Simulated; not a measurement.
Reactions of CH6O4Si (`CO[Si](O)(O)O`).

Program: an electronic-structure code. Geometries: PBE0-D4/def2-TZVP. ΔE: electronic, gas phase. CCSD(T)/CBS adds triple-zeta CCSD(T) − MP2 to the extrapolated MP2 energy (def2 sets, frozen cores). This one scheme is used for every species. DFT in def2-TZVPP. Each species was taken in one conformer, which may not be the lowest.

```tsv
reaction	PBE-D4 (kcal/mol)	r2SCAN-D4 (kcal/mol)	CCSD(T)/CBS(def2) (kcal/mol)
`CO[Si](O)(O)O` → `OC(O)(O)O[SiH3]`	96.0	101.6	105.6
`CO[Si](O)(O)O` + `N[Si](N)(O)O[SiH3]` → `CO[Si](O)(O)O[SiH3]` + `N[Si](N)(O)O`	-0.9	-1.0	-1.3
`CO[Si](O)(O)O` + CH₄ → `C[Si](O)(O)O` + CH₃OH	23.9	26.9	26.5
`CO[Si](O)(O)O` + NH₃ → `CO[Si](N)(O)O` + H₂O	9.0	10.3	9.3
`CO[Si](O)(O)O` + `BBN` → `CO[Si](N)(O)O` + `BBO`	10.4	10.9	10.1
`CO[Si](O)(O)O` + `O[SiH2]F` → `O[Si](O)(O)O[SiH2]F` + CH₃OH	-4.7	-5.1	-5.6
```

Largest T1 diagnostic: 0.013, for `BBO`.

Wall times of runs on species here: PBE0-D4/def2-TZVP vibrational analysis (10 runs), 0.8 s to 3.2 min each. They ran on 2 to 4 threads of various AMD EPYC and Arm Neoverse processors (where recorded). Some shared hosts; development build.
